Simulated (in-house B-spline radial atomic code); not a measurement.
**The uranium ion U⁴⁺: [Rn] (5f5/2)1 (6d3/2)1 (an excited or competing configuration)**

Level of theory: Dirac-Hartree-Fock, average of the jj configuration, Fermi nucleus of rms radius 5.8571 fm; calculated with an all-electron radial atomic-structure program (B-spline basis).

Screening seen three ways: the hydrogenic charge with the same mean radius, Z_r = [3n² - l(l+1)]/(2<r>), the one with the same energy, Z_e = n√(-2ε), and Slater's rules. Values are occupation-weighted means over j. An effective charge above Z reflects the relativistic contraction of the inner shells.

| shell | electrons | ε (eV) | <r> (bohr) | Z_r | Z_e | Slater |
| --- | --- | --- | --- | --- | --- | --- |
| 1s | 2 | -116480 | 0.01366 | 109.82 | 92.53 | 91.70 |
| 2s | 2 | -21980 | 0.05653 | 106.14 | 80.39 | 87.85 |
| 2p | 6 | -18616 | 0.05263 | 95.01 | 73.98 | 87.85 |
| 3s | 2 | -5666.8 | 0.147 | 91.81 | 61.23 | 80.75 |
| 3p | 6 | -4704.7 | 0.1505 | 83.08 | 55.79 | 80.75 |
| 3d | 10 | -3719.8 | 0.1385 | 75.84 | 49.60 | 70.85 |
| 4s | 2 | -1522.9 | 0.3198 | 75.05 | 42.32 | 64.25 |
| 4p | 6 | -1199.1 | 0.3417 | 67.31 | 37.55 | 64.25 |
| 4d | 10 | -827.54 | 0.3569 | 58.83 | 31.20 | 52.85 |
| 4f | 14 | -451.86 | 0.3544 | 50.79 | 23.05 | 41.45 |
| 5s | 2 | -387.05 | 0.6707 | 55.91 | 26.67 | 34.35 |
| 5p | 6 | -282.53 | 0.7468 | 48.88 | 22.78 | 34.35 |
| 5d | 10 | -156.06 | 0.8781 | 39.29 | 16.93 | 20.85 |
| 6s | 2 | -97.852 | 1.452 | 37.20 | 16.09 | 13.40 |
| 6p | 6 | -67.619 | 1.7 | 31.18 | 13.38 | 13.40 |
| 5f | 1 | -50.989 | 1.262 | 24.95 | 9.68 | 14.00 |
| 6d | 1 | -38.889 | 2.268 | 22.49 | 10.14 | 5.00 |

The least bound orbital is 6d3/2 at -38.89 eV, and it is also the most diffuse (<r> = 2.268 bohr).

For the 1s electron the small component carries 12.7 % of the norm, the zero-frequency Breit interaction raises the level by 510.9 eV, self-energy by 350 eV, and vacuum polarisation lowers it by 87.19 eV.

Time and hardware: the run behind this took 1.2 s (wall time) on one thread (processor not recorded).
